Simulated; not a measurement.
Candidate structures and what became of them. [C2H7OSi]−. Multiplicity 1 throughout.

Atoms are numbered as in this geometry, which each start damages in one way:

```xyz
11

C     -1.4468    -0.5468     0.0532
Si    -0.1176     0.8498     0.0065
C      1.5409    -0.1243     0.0082
O     -0.2593     1.9352     1.0842
H     -1.0491    -1.5363    -0.1668
H     -1.9004    -0.5943     1.0428
H     -2.2531    -0.3519    -0.6521
H     -0.1941     1.3159    -1.4273
H      1.6630    -0.6985     0.9264
H      2.3782     0.5706    -0.0492
H      1.6383    -0.8193    -0.8261
```
Charge -1, spin multiplicity 1.

Level of theory: PBE0/def2-TZVPD, restricted as run.

|  | start | first stationary point | final structure | point group | ΔE (kcal/mol) |
|---|---|---|---|---|---|
| A | bond C1-Si2 stretched by 1.4 A | minimum | same bonds | Cs | 0.0 |
| B | every atom displaced at random, sigma 0.30 A | minimum | same bonds | Cs | 0.0 |
| C | positions of C3 and O4 exchanged | minimum of the loosely bound pieces | complex of C2H5Si + H2O (closest contact C···H 1.8 Å, total charge -1), O.[H]/[C-]=[SiH]\C | C1 | 92.0 |
| D | bond C1-H7 stretched by 1.4 A | minimum | same bonds | Cs | 0.0 |
| E | all coordinates scaled by 0.88 | minimum | same bonds | Cs | 0.0 |

ΔE is the electronic energy of the final structure above the lowest one found. Bonds are judged by distance (1.2 times the sum of covalent radii, 1.32 for bridging hydrogen, 1.5 where pieces are held stiffly; atoms across a flat four-ring of two O, N, S or halogen bridges, and doubly bridged s-block atoms, are not joined). An optimiser finds the nearest stationary point, so a lower structure may exist.
C: Which piece holds the charge is not read from the run.
C: Distances between the pieces and their soft modes are only loosely converged.
